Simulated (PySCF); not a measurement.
PySCF input (MN15/def2-TZVPD):

```python
from pyscf import gto, scf, dft

mol = gto.M(
    atom='''
    K    -0.00000000   -0.00000000   -1.56987413
    Cl    0.00000000    0.00000000    1.75456520
    ''',
    basis='def2-tzvpd',
    charge=1,
    spin=1,
    symmetry='C2v',
    verbose=4,
)

mf = dft.UKS(mol, xc='mn15').density_fit(auxbasis='def2-universal-jkfit')
mf.grids.level = 4
mf.conv_tol = 1e-9
mf.max_cycle = 100
mf.max_memory = 1500
mf.kernel()
if not mf.converged:
    mf = mf.newton()
    mf.kernel(mf.make_rdm1())
mf.analyze()
```

Output:

```
PySCF version 2.14.0

[INPUT] verbose = 4
[INPUT] num. atoms = 2
[INPUT] num. electrons = 35
[INPUT] charge = 1
[INPUT] spin (= nelec alpha-beta = 2S) = 1
[INPUT] symmetry C2v subgroup None
[INPUT] Mole.unit = angstrom
[INPUT] Symbol           X                Y                Z      unit          X                Y                Z       unit  Magmom
[INPUT]  1 K      0.000000000000   0.000000000000  -1.569874130000 AA    0.000000000000   0.000000000000  -2.966632155740 Bohr   0.0
[INPUT]  2 Cl     0.000000000000   0.000000000000   1.754565200000 AA    0.000000000000   0.000000000000   3.315647695693 Bohr   0.0

nuclear repulsion = 51.4144558406364
point group symmetry = Coov, use subgroup C2v
symmetry origin: [ 0.00000000e+00  0.00000000e+00 -3.67446755e-09]
symmetry axis x: [1. 0. 0.]
symmetry axis y: [0. 1. 0.]
symmetry axis z: [0. 0. 1.]
num. orbitals of irrep A1 = 37
num. orbitals of irrep A2 = 7
num. orbitals of irrep B1 = 19
num. orbitals of irrep B2 = 19
number of shells = 30
number of NR pGTOs = 140
number of NR cGTOs = 82
basis = def2-tzvpd
ecp = {}

******** <class 'pyscf.df.df_jk.DFSymAdaptedUKS'> ********
method = DFSymAdaptedUKS
initial guess = minao
damping factor = 0
level_shift factor = 0
DIIS = <class 'pyscf.scf.diis.CDIIS'>
diis_start_cycle = 1
diis_space = 8
diis_damp = 0
SCF conv_tol = 1e-09
SCF conv_tol_grad = None
SCF max_cycles = 100
direct_scf = False
number electrons alpha = 18  beta = 17
XC library pyscf.dft.libxc version 7.1.2
    S. Lehtola, C. Steigemann, M. J. T. Oliveira, and M. A. L. Marques,  SoftwareX 7, 1–5 (2018)
XC functionals = mn15
    H. S. Yu, X. He, S. L. Li, and D. G. Truhlar,  Chem. Sci. 7, 5032–5051 (2016)
    H. S. Yu, X. He, S. L. Li, and D. G. Truhlar,  Chem. Sci. 7, 5032–5051 (2016)
radial grids:
    Treutler-Ahlrichs [JCP 102, 346 (1995); DOI:10.1063/1.469408] (M4) radial grids

becke partition: Becke, JCP 88, 2547 (1988); DOI:10.1063/1.454033
pruning grids: <function nwchem_prune>
grids dens level: 4
symmetrized grids: C2v
atomic radii adjust function: <function treutler_atomic_radii_adjust>
small_rho_cutoff = 0
Freeze 0 electrons in irreps []
    35 free electrons in irreps A1 A2 B1 B2
Set gradient conv threshold to 3.16228e-05
[...]
beta  HOMO (B1) = -0.541892930219337  LUMO (B2) = -0.357921600437725
  HOMO = -0.541892930219  LUMO = -0.357921600438  gap/eV = 5.00611
Extra cycle  E= -1059.73081523416  delta_E= -5e-12  |g|= 1.02e-06  |ddm|= 3.97e-06
converged SCF energy = -1059.73081523416  <S^2> = 0.75246722  2S+1 = 2.0024657
**** SCF Summaries ****
Total Energy =                       -1059.730815234157035
Nuclear Repulsion Energy =              51.414455840636435
One-electron Energy =                -1555.710870782022994
Two-electron Energy =                  444.565599707229467
Two-electron Coulomb Energy =          505.962320632538876
DFT Exchange-Correlation Energy =      -61.396720925309403
HOMO-LUMO gap [eV] =                     5.006114871300151
Wave-function symmetry = B2
alpha occupancy for each irrep:     A1   A2   B1   B2
                                    10    0    4    4
beta  occupancy for each irrep:     A1   A2   B1   B2
                                    10    0    4    3
**** MO energy ****
alpha MO #1 (A1 #1), energy= -128.647256493031 occ= 1
alpha MO #2 (A1 #2), energy= -100.559296609199 occ= 1
alpha MO #3 (A1 #3), energy= -13.0267683604004 occ= 1
alpha MO #4 (B2 #1), energy= -10.6930998186392 occ= 1
alpha MO #5 (B1 #1), energy= -10.6930681870314 occ= 1
alpha MO #6 (A1 #4), energy= -10.6928846217137 occ= 1
alpha MO #7 (A1 #5), energy= -9.37874260667554 occ= 1
alpha MO #8 (B2 #2), energy= -7.40874617109531 occ= 1
alpha MO #9 (A1 #6), energy= -7.38301697852435 occ= 1
alpha MO #10 (B1 #2), energy= -7.38197794570364 occ= 1
alpha MO #11 (A1 #7), energy= -1.61870071994884 occ= 1
alpha MO #12 (A1 #8), energy= -1.03569588692112 occ= 1
alpha MO #13 (B2 #3), energy= -1.01070038625264 occ= 1
alpha MO #14 (B1 #3), energy= -1.01047842024878 occ= 1
alpha MO #15 (A1 #9), energy= -1.0085230181513 occ= 1
alpha MO #16 (B2 #4), energy= -0.597979869496447 occ= 1
alpha MO #17 (A1 #10), energy= -0.568775795426806 occ= 1
alpha MO #18 (B1 #4), energy= -0.561359342739252 occ= 1
alpha MO #19 (A1 #11), energy= -0.150687495493447 occ= 0
alpha MO #20 (B2 #5), energy= -0.0922643823136369 occ= 0
alpha MO #21 (B1 #5), energy= -0.090126549403287 occ= 0
alpha MO #22 (A1 #12), energy= -0.0887239677376748 occ= 0
alpha MO #23 (A1 #13), energy= -0.0515296236899713 occ= 0
alpha MO #24 (B2 #6), energy= -0.0464737381585714 occ= 0
alpha MO #25 (B1 #6), energy= -0.0422345441071652 occ= 0
alpha MO #26 (A1 #14), energy= -0.0325623876816059 occ= 0
alpha MO #27 (A2 #1), energy= -0.0324693850780308 occ= 0
alpha MO #28 (A1 #15), energy= -0.0320939597766535 occ= 0
alpha MO #29 (B2 #7), energy= -0.0226029648934905 occ= 0
alpha MO #30 (B1 #7), energy= -0.0210260344605349 occ= 0
alpha MO #31 (A1 #16), energy= -0.0164791984257137 occ= 0
alpha MO #32 (B2 #8), energy= 0.00448517809299354 occ= 0
alpha MO #33 (B1 #8), energy= 0.010528077887102 occ= 0
alpha MO #34 (A1 #17), energy= 0.0133479837615091 occ= 0
alpha MO #35 (A1 #18), energy= 0.0481562207830096 occ= 0
alpha MO #36 (A2 #2), energy= 0.0644670148467195 occ= 0
alpha MO #37 (A1 #19), energy= 0.0699173564594613 occ= 0
alpha MO #38 (B2 #9), energy= 0.114506562553158 occ= 0
alpha MO #39 (B1 #9), energy= 0.129644232860622 occ= 0
alpha MO #40 (A1 #20), energy= 0.130295868968914 occ= 0
alpha MO #41 (A2 #3), energy= 0.130323972154057 occ= 0
alpha MO #42 (A1 #21), energy= 0.132669807231824 occ= 0
alpha MO #43 (B2 #10), energy= 0.14365340056986 occ= 0
alpha MO #44 (B1 #10), energy= 0.144908071326805 occ= 0
alpha MO #45 (A1 #22), energy= 0.182038103261618 occ= 0
alpha MO #46 (B2 #11), energy= 0.325386340380392 occ= 0
alpha MO #47 (B1 #11), energy= 0.347115595227534 occ= 0
alpha MO #48 (A1 #23), energy= 0.382399259465128 occ= 0
alpha MO #49 (A1 #24), energy= 0.436211036033274 occ= 0
alpha MO #50 (A2 #4), energy= 0.444355887776564 occ= 0
alpha MO #51 (B2 #12), energy= 0.476466385882686 occ= 0
alpha MO #52 (A1 #25), energy= 0.486374187715203 occ= 0
alpha MO #53 (B1 #12), energy= 0.487663838350722 occ= 0
alpha MO #54 (B2 #13), energy= 0.496835057379062 occ= 0
alpha MO #55 (B1 #13), energy= 0.513611194096386 occ= 0
alpha MO #56 (A1 #26), energy= 0.616044059784322 occ= 0
alpha MO #57 (A1 #27), energy= 0.831437806501499 occ= 0
alpha MO #58 (A1 #28), energy= 0.843322060028425 occ= 0
alpha MO #59 (A1 #29), energy= 0.96415645543696 occ= 0
alpha MO #60 (A2 #5), energy= 0.964157951016453 occ= 0
alpha MO #61 (B2 #14), energy= 0.973728523326214 occ= 0
alpha MO #62 (B1 #14), energy= 0.974265817996701 occ= 0
alpha MO #63 (A1 #30), energy= 1.01818337999026 occ= 0
alpha MO #64 (A1 #31), energy= 1.66934246561443 occ= 0
alpha MO #65 (A2 #6), energy= 1.67572161138894 occ= 0
alpha MO #66 (B2 #15), energy= 1.70255751756286 occ= 0
alpha MO #67 (B1 #15), energy= 1.76412294263776 occ= 0
alpha MO #68 (A1 #32), energy= 1.77262230109528 occ= 0
alpha MO #69 (B2 #16), energy= 1.815511403821 occ= 0
alpha MO #70 (B1 #16), energy= 1.82947494005333 occ= 0
alpha MO #71 (A1 #33), energy= 1.83264430170471 occ= 0
alpha MO #72 (A2 #7), energy= 1.85827314436944 occ= 0
alpha MO #73 (B2 #17), energy= 1.86026707278316 occ= 0
alpha MO #74 (B1 #17), energy= 1.91060016226149 occ= 0
alpha MO #75 (A1 #34), energy= 1.91781152675386 occ= 0
alpha MO #76 (B2 #18), energy= 1.97179518911868 occ= 0
alpha MO #77 (B1 #18), energy= 2.08793886081927 occ= 0
alpha MO #78 (A1 #35), energy= 2.18740366572759 occ= 0
alpha MO #79 (B2 #19), energy= 10.0703463120795 occ= 0
alpha MO #80 (B1 #19), energy= 10.1302818852909 occ= 0
alpha MO #81 (A1 #36), energy= 10.2053354710261 occ= 0
alpha MO #82 (A1 #37), energy= 24.0402680612212 occ= 0
beta  MO #1 (A1 #1), energy= -128.647257958814 occ= 1
beta  MO #2 (A1 #2), energy= -100.554028006588 occ= 1
beta  MO #3 (A1 #3), energy= -13.0267691143953 occ= 1
beta  MO #4 (B2 #1), energy= -10.6930991065967 occ= 1
beta  MO #5 (B1 #1), energy= -10.6930686694539 occ= 1
beta  MO #6 (A1 #4), energy= -10.6928841079097 occ= 1
beta  MO #7 (A1 #5), energy= -9.37336672807194 occ= 1
beta  MO #8 (B2 #2), energy= -7.3990226778657 occ= 1
beta  MO #9 (A1 #6), energy= -7.38068309616097 occ= 1
beta  MO #10 (B1 #2), energy= -7.3796638415262 occ= 1
beta  MO #11 (A1 #7), energy= -1.61871591024048 occ= 1
beta  MO #12 (A1 #8), energy= -1.01105192053573 occ= 1
beta  MO #13 (B2 #3), energy= -1.01069222475692 occ= 1
beta  MO #14 (B1 #3), energy= -1.01048212108005 occ= 1
beta  MO #15 (A1 #9), energy= -0.982387569048221 occ= 1
beta  MO #16 (A1 #10), energy= -0.549411007420083 occ= 1
beta  MO #17 (B1 #4), energy= -0.541892930219337 occ= 1
beta  MO #18 (B2 #4), energy= -0.357921600437725 occ= 0
beta  MO #19 (A1 #11), energy= -0.149708351782333 occ= 0
beta  MO #20 (B2 #5), energy= -0.0900959048701448 occ= 0
```
